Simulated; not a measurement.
`ClC1BC1` + H₂O → `OC1BC1` + HCl at 500 K and 1 bar (formal hydrolysis of a C–Cl bond).

Gas-phase electronic energies from the program, PBE0-D4/def2-TZVP geometries. CCSD(T)/CBS is the MP2 limit (def2-TZVPP, def2-QZVPP) plus CCSD(T) − MP2 in def2-TZVPP, frozen cores. This one scheme is used for every species. Each species was taken in one conformer, which may not be the lowest.

```tsv
species	CCSD(T)/CBS energy (Eh)	H − E (kJ/mol)	S (J/(mol·K))
`ClC1BC1`	-563.01451	177.0	340.2
H₂O	-76.37941	73.2	206.3
`OC1BC1`	-178.99893	213.8	334.9
HCl	-460.38127	32.5	201.9
```

H − E and S are ideal-gas, rigid-rotor, harmonic terms from PBE0-D4/def2-TZVP, for one conformer and one mirror image of each species. 1 Eh = 2625.50 kJ/mol, R = 8.31446 J/(mol·K).

**Question.** By hand: ΔE, ΔH, ΔS and ΔG.

**Answer.** ΔE = (-178.99893) + (-460.38127) − (-563.01451) − (-76.37941) = 0.01372 Eh = 36.0 kJ/mol. Δ(H − E) = 213.8 + 32.5 − 177.0 − 73.2 = -3.9, so ΔH = 32.1 kJ/mol. ΔS = 334.9 + 201.9 − 340.2 − 206.3 = -9.7 J/(mol·K). ΔG = 32.1 − 500 × (-9.7)/1000 = 37.0 kJ/mol.

**Question.** By hand: the equilibrium constant, and the temperature at which ΔG would vanish if ΔH and ΔS stayed fixed.

**Answer.** log₁₀ K = −ΔG/(RT ln 10) = -3.9. ΔH and −TΔS have one sign here, so there is no such temperature.

The number of gas molecules stays the same, so ΔS is small and ΔH decides. A doubt of 5 kJ/mol in ΔE shifts log₁₀ K by 0.5 here. Other conformers and mirror images would add mixing entropy, several J/(mol·K) or more a flexible species. These are equilibria of isolated gas molecules and say nothing of rates. Largest T1 diagnostic: 0.011 (customary marks: 0.02 for closed shells, 0.045 for open ones).

ΔS is within the doubt of such terms, so its sign, and with it that verdict, could turn.

Wall times of runs on species here (2 to 9 atoms): PBE0-D4/def2-TZVPP single point (4 runs), 0.2 to 2.7 s each; CCSD(T)/def2-QZVPP single point (2 runs), 0.95 to 1.4 s each; CCSD(T)/def2-TZVPP single point (4 runs), 0.25 to 66 s each; PBE0-D4/def2-TZVP relaxation (4 runs), 0.65 to 24 s each; MP2/def2-QZVPP single point (2 runs), 11 to 25 s each; PBE0-D4/def2-TZVP vibrational analysis (4 runs), 0.8 s to 1.7 min each. They ran on 2 threads of Arm Neoverse V1 or Intel Xeon 6975P-C (where recorded). Some hosts were shared with other jobs. The program was a development build.
